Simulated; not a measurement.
Ti I, 22 electrons, occupied as [Ar] 3d1 4s2 4d1 (not the ground configuration). Method: non-relativistic Kohn-Sham, SCAN, spin-polarised, spherical densities, point nucleus; open shells are filled with parallel spins first; meta-GGA in the generalised Kohn-Sham scheme; computed with a radial shooting solver on a logarithmic mesh with Libxc functionals.

Local quantities along the radius. ELF = 1/(1 + alpha^2) is the electron localisation function; alpha = (tau - tau_W)/tau_unif compares the Pauli kinetic energy density with that of the uniform gas (summed over spins).

```
   r/bohr * ELF (the largest magnitude, 1, reaches the edge; | marks zero)
 0.005635 |                                                      *
 0.007638 |                                                      *
  0.01035 |                                                      *
  0.01392 |                                                      *
  0.01886 |                                                      *
  0.02556 |                                                      *
  0.03437 |                                                      *
  0.04658 |                                                    *
  0.06312 |                                             *
  0.08555 |                       *
    0.115 |              *
   0.1559 |                         *
   0.2113 |                                          *
    0.284 |                                              *
   0.3849 |                               *
   0.5217 |     *
    0.707 |                           *
   0.9506 |                                             *
    1.288 |                                       *
    1.746 |          *
    2.347 |        *
    3.181 |                                  *
    4.312 |              *
    5.843 | *
    7.856 |  *
    10.65 |  *
    14.43 |*
     19.4 *
    26.29 *
```

On this mesh the ELF has minima near r = 0.12, 0.52, 2.0 bohr, which separate the shells, and maxima near 0.28 (0.85), 0.95 (0.84), 3.2 (0.63).

Timing: the run behind this took 1.2 s on one thread (processor not recorded).
